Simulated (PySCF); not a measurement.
C2H7ClSi3, SMILES [Si@@H]1(C(=C)[SiH2][SiH2]1)Cl. Heavy atoms are numbered as in [CH2:1]=[C:2]1[SiH2:3][SiH2:4][Si@H:5]1[Cl:6]. Hydrogens are named by the atom that carries them.

Coordinates come from a PBE0-D3(BJ)/def2-SVP optimisation. A frequency run showed that this geometry is not a minimum. The structure was generated by enumeration; whether it is a known compound was not checked.

These are PBE/def2-TZVP in PySCF values and carry that method's errors.

ESP charges are fitted to the potential on shells at 1.4 to 2.0 van der Waals radii. Atomic charges (e), one atom of each kind:

```json
[
 {"atom": "C1 (CH2)", "Löwdin": "-0.17", "Mulliken": "-0.25", "meta-Löwdin": "-0.18", "ESP fit": "-0.52", "IAO": "-0.24"},
 {"atom": "C2", "Löwdin": "-0.38", "Mulliken": "-0.05", "meta-Löwdin": "-0.42", "ESP fit": "0.17", "IAO": "(withheld)"},
 {"atom": "Si3 (SiH2)", "Löwdin": "0.19", "Mulliken": "0.08", "meta-Löwdin": "0.32", "ESP fit": "0.04", "IAO": "(withheld)"},
 {"atom": "Si4 (SiH2)", "Löwdin": "0.09", "Mulliken": "-0.05", "meta-Löwdin": "0.04", "ESP fit": "0.05", "IAO": "0.09"},
 {"atom": "Si5 (SiH)", "Löwdin": "-0.10", "Mulliken": "0.27", "meta-Löwdin": "0.54", "ESP fit": "0.05", "IAO": "0.64"},
 {"atom": "Cl6", "Löwdin": "0.21", "Mulliken": "-0.23", "meta-Löwdin": "-0.28", "ESP fit": "-0.13", "IAO": "(withheld)"},
 {"atom": "H on C1", "Löwdin": "0.13", "Mulliken": "0.13", "meta-Löwdin": "0.12", "ESP fit": "0.21", "IAO": "(withheld)"},
 {"atom": "H on Si3", "Löwdin": "-0.02", "Mulliken": "-0.01", "meta-Löwdin": "-0.06", "ESP fit": "-0.03", "IAO": "-0.09"},
 {"atom": "H on Si4", "Löwdin": "-0.02", "Mulliken": "0.00", "meta-Löwdin": "-0.04", "ESP fit": "-0.02", "IAO": "-0.07"},
 {"atom": "H on Si5", "Löwdin": "-0.02", "Mulliken": "-0.01", "meta-Löwdin": "-0.07", "ESP fit": "0.00", "IAO": "(withheld)"}
]
```

Some entries are withheld; supply them. (An estimate is asked for; the answer gives what the named calculation found.)


- C2, IAO: -0.52
- Si3 (SiH2), IAO: 0.43
- Cl6, IAO: -0.30
- H on C1, IAO: 0.15
- H on Si5, IAO: -0.10

Computed Mayer and Wiberg (Löwdin basis) orders of the bonds:
| bond | Mayer | Wiberg |
|---|---|---|
| C1–C2 | 1.76 | 2.12 |
| C2–Si3 | 0.98 | 1.07 |
| Si3–Si4 | 0.96 | 1.08 |
| C2–Si5 | 0.97 | 1.07 |
| Si4–Si5 | 0.93 | 1.06 |
| Si5–Cl6 | 1.14 | 1.79 |
